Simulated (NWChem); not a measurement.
Species: AlH$_{4}$O$_{3}$Cl; SMILES of its parts O.[OH][Al]([OH])[Cl]

```xyz
9

Al     0.0410    -0.2333    -0.1959
Cl     0.2076     1.8904    -0.1741
O      1.4908    -1.1792    -0.0216
H      2.3587    -0.8964    -0.3432
O     -1.3177    -0.9522    -1.0077
H     -1.7318    -0.5759    -1.7974
O     -0.6107    -1.0009     1.5090
H      0.1292    -1.6347     1.6586
H     -1.3645    -1.5262     1.1539
```
Atoms are numbered in this order, from 1.

Level: PBE-D3(BJ)/def2-SVP (NWChem), optimised geometry, unscaled harmonic frequencies. 

Task: List the harmonic frequencies with IR intensities, and the thermochemistry.

Result: 
| frequency (cm⁻¹) | IR intensity (km/mol) |
|---|---|
| 48 | 0.0 |
| 92 | 16.1 |
| 122 | 9.6 |
| 198 | 29.8 |
| 212 | 187.7 |
| 216 | 62.2 |
| 277 | 21.8 |
| 392 | 55.5 |
| 424 | 18.4 |
| 480 | 116.7 |
| 599 | 172.6 |
| 645 | 164.5 |
| 660 | 371.7 |
| 721 | 9.0 |
| 760 | 125.6 |
| 884 | 114.9 |
| 1540 | 79.4 |
| 3554 | 55.1 |
| 3644 | 185.0 |
| 3839 | 90.9 |
| 3840 | 39.8 |

```
Property                                                                            Value
-----------------------------------------------------------------------  ----------------
zero-point energy                                                           33.1 kcal/mol
thermal correction to the enthalpy at 298.15 K (with zero-point energy)     39.1 kcal/mol
heat capacity Cv                                                         28.2 cal/(mol K)
entropy at 298.15 K and 1 atm (symmetry number 1)                        91.4 cal/(mol K)
dipole moment                                                                      2.48 D
```

Rigid rotor and harmonic oscillator; modes under 100 cm⁻¹ make the entropy uncertain.
